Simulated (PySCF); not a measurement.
Isomers of C9H18. Computed with PySCF, PBE0-D3(BJ)/def2-SVP geometry optimisation, gas phase. One conformer each; no zero-point energy, no entropy. No frequencies were run at this level. Point groups hold within 0.08 Å.

Question: Rank from lowest to highest electronic energy at this level (kcal/mol).
A. `[CH2:1]=[C:2]([CH3:3])[CH2:4][C:5]([CH3:6])([CH3:7])[CH2:8][CH3:9]` with C1–C2–C4–C5 -86°, C2–C4–C5–C6 66°, C4–C5–C8–C9 -175° (2,4,4-trimethyl-1-hexene)
B. `[CH3:1][C:2]([CH3:3])([CH3:4])[CH:5]1[CH2:6][CH2:7][CH2:8][CH2:9]1` with C2–C5–C6–C7 -169°, C5–C6–C7–C8 25°, C6–C7–C8–C9 0°, C7–C8–C9–C5 -25°

Answer: B (0.0), A (19.0).

As drawn, the higher has a C=C bond outside aromatic rings, which the lower lacks.

| SMILES | E (Eh) | E rel (kcal/mol) | dipole (D) | point group | A, B, C (MHz) |
| --- | --- | --- | --- | --- | --- |
| CC(C)(C)C1CCCC1 | -353.14774 | 0.0 | 0.01 | Cs | 2722, 1101, 980.0 |
| C=C(C)CC(C)(C)CC | -353.11751 | 19.0 | 0.50 | C1 | 2213, 1051, 940.0 |

As an exercise, what shares would exp(−E/RT) give at 2000 K from these electronic energies alone (no entropy, no degeneracies)?

RT = 3.974 kcal/mol: CC(C)(C)C1CCCC1 99.2 %, C=C(C)CC(C)(C)CC 0.8 %.

Of two timed runs behind this (PBE0-D3(BJ)/def2-SVP geometry optimisation; inputs of 27 atoms), the shorter needed 4.4 min of wall time and the longer 8.1 min, on one thread (processor not recorded).
